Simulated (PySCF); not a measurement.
**Static response to an electric field**

Compound: C₃F₃OP.
SMILES with atom numbers: `[O:1]=[C:2]=[P:3][C:4]([F:5])=[C:6]([F:7])[F:8]`

Structure used (GFN2-xTB), in Å, numbered top down from 1:
```xyz
8
C3F3OP angstrom
O      3.1184   -0.8510    0.5077
C      2.1615   -0.6356   -0.0989
P      0.9011   -0.3761   -1.1449
C     -0.2837    0.0989    0.1594
F      0.0990    0.1153    1.4472
C     -1.5359    0.4325   -0.1552
F     -2.4958    0.7958    0.6751
F     -1.9554    0.4297   -1.4150
```

Level: B3LYP/def2-SVPD (PySCF), static field, nuclei fixed, core orbitals frozen in the response. The polarisability tensor in these axes (au):

```
x    98.57 -15.25   8.38
y   -15.25  47.51  -0.65
z     8.38  -0.65  60.85
```

Problem. Give the principal values, the mean and the anisotropy Δα = √{½[(α1 − α2)² + (α2 − α3)² + (α1 − α3)²]}.

Solution. Principal values 43.14, 59.44 and 104.34 au; mean 68.97 au = 10.22 Å³ = 11.37 × 10⁻⁴⁰ C²·m²/J; Δα = 54.90 au (80 % of the mean).

Problem. What is the dipole moment, and where does it point?

Solution. (0.18, -0.13, -0.78) D, 0.81 D in size, pointing from the negative to the positive side. Measured along this direction, the outermost atoms are F5 and F7 at the negative end and P3 at the positive end.

Problem. Form Σ f/ω² (atomic units) for the 8 lowest TDDFT singlets, given as eV and f, and set it beside the mean polarisability, which is this sum over all singlets: 2.51, 0.0005; 4.72, 0.0004; 4.80, 0.0958; 5.30, 0.0035; 5.85, 0.0052; 5.98, 0.0091; 6.19, 0.4428; 6.26, 0.0123.

Solution. They add up to 12.31 au, 17.9 % of the 68.97 au; the largest single term is 8.55 au, from the state at 6.19 eV. Terms in order: 0.06, 0.01, 3.07, 0.09, 0.11, 0.19, 8.55, 0.23 au. Higher excitations give the rest. The strengths listed sum to 0.570.

Problem. Give the principal axes and the span of the nuclei along them.

Solution. Largest value along (0.95, -0.26, 0.19), where the nuclei span 5.72 Å; middle along (-0.15, 0.14, 0.98), 2.73 Å; least along (0.28, 0.96, -0.10), 0.01 Å. The response follows the extents in order.

Problem. Rayleigh depolarisation ratio (linearly polarised light, static tensor)?

Solution. ρ = 3Δα²/(45ᾱ² + 4Δα²) = 9041.8/(214088 + 12055.7) = 0.04.

Geometry: GFN2-xTB, one conformer, isolated molecule.

The run behind these numbers computed excited states as well. Rough CPU time on one thread of a shared machine: about 50 s.

The TDDFT B3LYP/def2-SVPD run behind this (8 atoms in its input) needed 47 s on one thread (processor not recorded).
